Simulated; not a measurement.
trans-[FeF2(en)2]+ (C₄H₁₆F₂FeN₄⁺). Charge 1, multiplicity 6. Geometry PBE-D4/def2-SVP.

```xyz
27

C    -2.192    1.047   -1.828
C    -1.487   -0.078   -2.579
C     2.457   -0.535    1.596
C     1.368   -0.525    2.664
F    -0.873   -1.572    0.458
F     0.591    1.749   -0.172
Fe   -0.097    0.061    0.098
N    -2.137    0.781   -0.375
N    -0.087   -0.183   -2.115
N     1.877   -0.950    0.300
N     0.283    0.392    2.255
H    -2.743   -0.011   -0.113
H    -2.440    1.605    0.161
H    -3.233    1.156   -2.201
H    -1.670    2.010   -2.008
H    -1.983   -1.048   -2.363
H    -1.559    0.095   -3.674
H     0.466    0.633   -2.420
H     0.360   -1.028   -2.497
H     1.608   -1.946    0.318
H     2.557   -0.819   -0.460
H     3.294   -1.192    1.916
H     2.868    0.487    1.464
H     0.924   -1.537    2.766
H     1.806   -0.252    3.648
H     0.583    1.378    2.301
H    -0.541    0.281    2.861
```

Single mean-field runs in def2-TZVP are fitted with def2-universal-jkfit.

(1) Estimate the α-spin orbital energies around the gap (eV) with HF/STO-3G, PBE-D4/def2-SVP, PBE-D4/def2-TZVP, PBE0-D4/def2-SVP, PBE0-D4/def2-TZVP.

## Answers

(1) 
```
orbital  HF/STO-3G  PBE-D4/def2-SVP  PBE-D4/def2-TZVP  PBE0-D4/def2-SVP  PBE0-D4/def2-TZVP
 HOMO−9     -16.37           -12.08            -12.22            -13.82             -14.18
 HOMO−8     -16.15           -11.80            -12.19            -13.79             -13.96
 HOMO−7     -15.85           -11.75            -12.09            -13.69             -13.85
 HOMO−6     -14.10           -11.56            -11.80            -13.35             -13.53
 HOMO−5     -12.35           -10.64            -10.89            -12.72             -13.05
 HOMO−4     -12.06           -10.64            -10.86            -12.69             -13.04
 HOMO−3     -12.04           -10.34            -10.69            -12.45             -12.59
 HOMO−2     -11.50           -10.32            -10.68            -12.39             -12.50
 HOMO−1     -11.39            -9.20             -9.32            -11.43             -11.43
   HOMO     -10.49            -8.37             -8.60            -10.99             -11.12
   LUMO       7.34            -3.83             -4.11             -2.98              -3.29
 LUMO+1       7.71            -3.02             -3.52             -2.10              -2.67
 LUMO+2       9.40            -2.83             -3.25             -1.91              -2.39
 LUMO+3      11.08            -2.24             -2.71             -1.26              -1.80
 LUMO+4      11.27            -2.04             -2.54             -1.07              -1.66
 LUMO+5      11.35            -1.90             -2.46             -0.97              -1.62
 β HOMO     -11.58           -10.31            -10.58            -11.92             -12.10
 β LUMO       7.19            -8.15             -8.36             -6.61              -6.69
```

Cost: 5 timed runs behind this (inputs of 27 atoms) took 4.6 to 11 s of wall time each (median 7 s), on one NVIDIA H100 GPU, with 2 threads of AMD EPYC 7R13. Among them: PBE-D4/def2-SVP single point, 6 s; PBE0-D4/def2-SVP single point, 7 s; PBE0-D4/def2-TZVP single point, 8.5 s; PBE-D4/def2-TZVP single point, 11 s. Launch command: `dft run in.yaml --threads 2 --pin off --events-out ev --progress --plain --max-ram 32768MiB --backend cuda --devices 0, --max-vram 18GiB`. The times give a sense of scale, and aren't a controlled comparison. The hosts and some GPUs were shared with other jobs. The program was a development build.
